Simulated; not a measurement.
`[CH3][Ge]([CH3])([OH])[F]` + H–F → `[CH3][Ge]([OH])([F])[F]` + CH₄ at 400 K and 1 bar (ligand exchange at a Ge–C bond).

Gas-phase electronic energies from the program, PBE0-D4/def2-TZVP geometries. CCSD(T)/CBS adds triple-zeta CCSD(T) − MP2 to the extrapolated MP2 energy (def2 sets, frozen cores). This one scheme is used for every species. For Ge outer-core shells are correlated without core-valence functions, which leaves a few kJ/mol of doubt a bond. Scalar relativity is left out up to krypton. One conformer a species, not always the lowest.

```json
{"species": "`[CH3][Ge]([CH3])([OH])[F]`", "CCSD(T)/CBS energy (Eh)": "-2331.49638", "H − E (kJ/mol)": "273.5", "S (J/(mol·K))": "416.4"}
{"species": "H–F", "CCSD(T)/CBS energy (Eh)": "-100.39570", "H − E (kJ/mol)": "36.5", "S (J/(mol·K))": "182.2"}
{"species": "`[CH3][Ge]([OH])([F])[F]`", "CCSD(T)/CBS energy (Eh)": "-2391.46120", "H − E (kJ/mol)": "179.4", "S (J/(mol·K))": "391.4"}
{"species": "CH₄", "CCSD(T)/CBS energy (Eh)": "-40.46206", "H − E (kJ/mol)": "131.3", "S (J/(mol·K))": "197.2"}
```

H − E and S are ideal-gas, rigid-rotor, harmonic terms from PBE0-D4/def2-TZVP, for one conformer and one mirror image of each species. 1 Eh = 2625.50 kJ/mol, R = 8.31446 J/(mol·K).

Task: By hand: ΔE, ΔH, ΔS and ΔG.

Result: ΔE = (-2391.46120) + (-40.46206) − (-2331.49638) − (-100.39570) = -0.03118 Eh = -81.9 kJ/mol. Δ(H − E) = 179.4 + 131.3 − 273.5 − 36.5 = 0.7, so ΔH = -81.2 kJ/mol. ΔS = 391.4 + 197.2 − 416.4 − 182.2 = -10.0 J/(mol·K). ΔG = -81.2 − 400 × (-10.0)/1000 = -77.2 kJ/mol.

Task: By hand: the equilibrium constant, and the temperature at which ΔG would vanish if ΔH and ΔS stayed fixed.

Result: log₁₀ K = −ΔG/(RT ln 10) = 10.1. ΔG = 0 at ΔH/ΔS = 8120 K, far beyond where these terms or the molecules hold.

The number of gas molecules stays the same, so ΔS is small and ΔH decides. A doubt of 5 kJ/mol in ΔE shifts log₁₀ K by 0.7 here. Other conformers and mirror images would add mixing entropy, several J/(mol·K) or more a flexible species. These are equilibria of isolated gas molecules and say nothing of rates. Largest T1 diagnostic: 0.012 (customary marks: 0.02 for closed shells, 0.045 for open ones).

Wall-clock times of runs on species here (2 to 12 atoms): PBE0-D4/def2-TZVP relaxation (4 runs), 0.76 to 28 s each on 2 to 4 threads, plus one NVIDIA H100 GPU for one of the runs; PBE0-D4/def2-TZVP vibrational analysis (4 runs), 1.2 s to 2.1 min each on 2 to 4 threads, plus one NVIDIA H100 GPU for one of the runs. The processor was AMD EPYC 7R13 (where recorded). Some hosts and some GPUs were shared, so the times are rough. The program was a development build.
